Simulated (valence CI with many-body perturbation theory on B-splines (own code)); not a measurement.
Values are calculated unless marked as measured or tabulated.
# Tc XII: what the settings do

Level of theory: relativistic CI+MBPT: four valence electrons over a frozen Dirac-Fock core [Ar] 3d10, radial functions for each j: 6 s, 6 p, 5 d, 3 f, 1 g, with the one-electron correlation potential Σ1, the two-electron term Σ2, the three-electron term Σ3, Breit, model QED; selected CI, second order for the rest, scaled by the run's own slope (own B-spline code, finite nucleus).

No measured levels were compared; by estimate levels hold to about 250 cm⁻¹ or 0.2 % of their energy and the worst to 1 %, as in measured heavy ions of charge 2 to 7; those with d or f electrons hold less well.

The reference run has the lowest level 4s²4p² ³P_0 and an ionisation energy of 239.984 eV. Its largest variational space holds 9987 state functions.

Names give the largest LS component (configuration and term), which can be under half, so a name can repeat, a term be missing and a line seem to break the LS rules; names also repeat where a configuration has a term twice.

Changed runs:
A. Breit term on → off; QED terms on → off
B. scale of Σ1 1 → 0; scale of Σ2 1 → 0; three-electron term on → off
C. cutoff of virtual states (hartree) 3698 → 12000
D. size limit of the variational space 10000 → 300; second order for the rest on → off (bad on purpose)

Excitation energies of the reference run in cm⁻¹, and shifts in cm⁻¹:

```
                 Level  Reference       A       B         C       D
           4s²4p² ³P_1      21481    +385    -671      +1.5    +984
           4s²4p² ³P_2      32014    +458    -597      +1.7   +1544
           4s²4p² ¹D_2      63893    +806    -978      +3.1   +1622
           4s²4p² ¹S_0      95761    +774    -307      +3.1    +103
           4s4p³ ⁵S°_2     220631    +961   -4780      +4.7    +807
           4s4p³ ³D°_1     272559    +889   -2645      +4.8   +1419
           4s4p³ ³D°_2     274141    +977   -2931      +5.0   +1771
           4s4p³ ³D°_3     282755   +1179   -3255      +5.7   +1704
           4s4p³ ³P°_0     309860   +1109   -2209      +5.7    +371
           4s4p³ ³P°_1     312976   +1197   -2238      +5.9   +1974
           4s4p³ ³P°_2     316522   +1255   -2330      +6.2   +2488
           4s4p³ ¹D°_2     349792   +1368   -1041      +6.9   +2449
Ionisation energy (eV)    239.984  +0.132  -0.884  +0.00086  -0.023
```

Run times: 5 timed runs behind this needed 36 to 53 s of wall time each (median 50 s), on one thread of Arm Neoverse N1. The hosts were shared with other jobs, which can slow a run.
